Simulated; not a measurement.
`[SiH3]B(Cl)[SeH]` + `CB(Cl)Cl` → `CB([SiH3])Cl` + `ClB(Cl)[SeH]`  (redistribution)

Isolated molecules relaxed with PBE0-D4/def2-TZVP; ΔE leaves out vibrations. CCSD(T)/CBS adds triple-zeta CCSD(T) − MP2 to the extrapolated MP2 energy (def2 sets, frozen cores). DFT in def2-TZVPP. B3LYP here is the variant with VWN-RPA as its local correlation; programs differ in this. For Se outer-core shells are correlated without core-valence functions, which leaves a few kJ/mol of doubt a bond. Scalar relativity is left out up to krypton. One conformer a species, not always the lowest.

(1) Is it downhill or uphill in electronic energy at CCSD(T)/CBS, and by how much? (Best estimate.)

(2) What do these levels give: PBE-D4, ωB97M-V, B2PLYP, PBE0, B3LYP, MP2/def2-TZVPP, SCS-MP2/def2-TZVPP, CCSD(T)/def2-TZVPP, HF/def2-QZVPP, MP2/def2-QZVPP, SCS-MP2/def2-QZVPP, CCSD/CBS(def2)? (Estimate.)

Largest T1 diagnostic among the species: 0.013.

Results:

(1) The calculation gave: Uphill: ΔE = +25.0 kJ/mol.

(2) The program gave: PBE-D4 23.0, ωB97M-V 23.4, B2PLYP 23.9, PBE0 23.3, B3LYP 22.7, MP2/def2-TZVPP 25.1, SCS-MP2/def2-TZVPP 24.3, CCSD(T)/def2-TZVPP 25.2, HF/def2-QZVPP 23.5, MP2/def2-QZVPP 24.9, SCS-MP2/def2-QZVPP 24.3, CCSD/CBS(def2) 24.4 kJ/mol.

Wall-clock times of runs on species here (5 to 10 atoms): PBE-D4/def2-TZVPP single point (4 runs), 1.4 to 4.9 s each; PBE0-D4/def2-TZVP vibrational analysis (3 runs), 52 s to 7.9 min each. They ran on 2 to 4 threads of Arm Neoverse V1 (where recorded). Some hosts were shared, and the program was a development build.
